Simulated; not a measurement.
The gradient vanishes at this geometry of H5Ir, reached from a start meant as IrH5.

```xyz
6

Ir     0.1039    -0.1132     0.4758
H     -0.5844     0.5557     1.7525
H      1.0818    -0.4740    -0.9791
H      0.1950     1.2968    -0.1214
H     -1.2957    -0.1882    -0.1471
H      0.4994    -1.0772    -0.9807
```
Charge 0, spin multiplicity 1.

**Question.** A frequency calculation with CAM-B3LYP/def2-TZVP with def2 ECPs, unrestricted as run follows. What does it show?

**Answer.** First-order saddle, 71i cm⁻¹. Harmonic wavenumbers (cm⁻¹): 71i, 690, 695, 742, 776, 836, 972, 1691, 2248, 2438, 2471, 3130. The lowest imaginary mode moves mainly H6, H3. Stepping along it and relaxing lowers the energy by 0.27 kJ/mol: the bonds are kept, in a shape that is five-coordinate with largest angles of 171° and 162°, with a short H···H contact of 0.84 Å; an H2 unit (H3–H6 0.84 Å) sits side-on at Ir1 (that point against this one: another conformation or arrangement), and the point group is then C1 (minimum). At this point <S²> = 0.00. Spin–orbit coupling is left out, which matters for heavy atoms.
